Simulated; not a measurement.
Values are calculated unless marked as measured or tabulated.
Exchange energies: the exact (Fock) value of the Kohn-Sham orbitals and density-functional approximations, as 100 (|E| - |E exact|)/|E exact|, negative where the magnitude is too small. Species: As10+ [Ar] 3d5; Rg [Rn] 5f14 6d10 7s1; Be [He] 2s2; Rb4+ [Ar] 3d10 4s2 4p3. Level of theory: non-relativistic Kohn-Sham, exchange-only PBE, spin-polarised, spherical densities, point nucleus (a radial shooting solver on a logarithmic mesh with Libxc functionals). Every spin shell is full or empty, so the densities are truly spherical. Functionals are evaluated on that one density, not self-consistently.

| functional | As10+ | Rg | Be | Rb4+ |
|---|---|---|---|---|
| exact (hartree) | -74.1193 | -586.827 | -2.65221 | -96.4628 |
| LDA | -6.30 | -3.29 | -13.14 | -5.51 |
| B88 | -0.07 | +0.02 | -0.13 | +0.07 |
| PBE | -0.59 | -0.35 | -0.93 | -0.41 |
| PBEsol | -2.89 | -1.59 | -5.34 | -2.51 |
| revPBE | -0.31 | -0.29 | +0.36 | -0.21 |
| RPBE | -0.23 | -0.26 | +0.73 | -0.14 |
| PW91 | -0.16 | +0.01 | -0.58 | +0.02 |
| PW86 | -0.02 | -0.52 | +0.80 | +0.03 |
| AM05 | -5.66 | -3.15 | -10.31 | -5.05 |
| G96 | +0.19 | +0.45 | -0.17 | +0.34 |
| EV93 | +0.22 | -0.61 | +4.94 | +0.02 |
| APBE | +0.31 | +0.16 | +0.67 | +0.43 |
| TPSS | -0.13 | -0.52 | +0.51 | -0.11 |
| Tao-Mo | -0.66 | -0.84 | +0.67 | -0.67 |

Timing: 4 timed runs behind this took 0.07 to 0.33 s of wall time each, on one thread (processor not recorded).
